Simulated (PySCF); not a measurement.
# Es⁵⁵⁺ (einsteinium, charge +55) across methods

[Kr] 4d8, high-spin 3F determinant. All numbers are calculated (PySCF 2.14, scalar relativity by spin-free X2C-1e, in an uncontracted even-tempered set (18 s from 8 bohr⁻², ratio 2.5; 14 p from 10 bohr⁻², ratio 2.5; 8 d from 10 bohr⁻², ratio 2.5; 4 f from 48 bohr⁻², ratio 2.7; 3 g from 72 bohr⁻², ratio 2.7)).

```
method   E (hartree)  mean ε 4p β (eV)  mean ε 4d α (eV)  mean ε 4d β (eV)  Σ⟨r²⟩ (bohr²)   ⟨S²⟩
   LDA     -31583.29           -3879.0           -3450.7           -3444.3          1.823  2.000
   UHF  -31596.46640           -3937.1           -3494.0           -3485.2          1.823  2.000
  PBE0     -31602.44           -3895.0           -3462.7           -3455.8          1.822  2.000
   PBE     -31603.53           -3880.1           -3451.5           -3445.3          1.822  2.000
r2SCAN     -31602.37           -3886.6           -3455.0           -3448.0          1.822  2.000
```

Spin-orbit coupling is strong in this species (close to jj coupling), so the high-spin LS determinant is a model state, not a physical level.
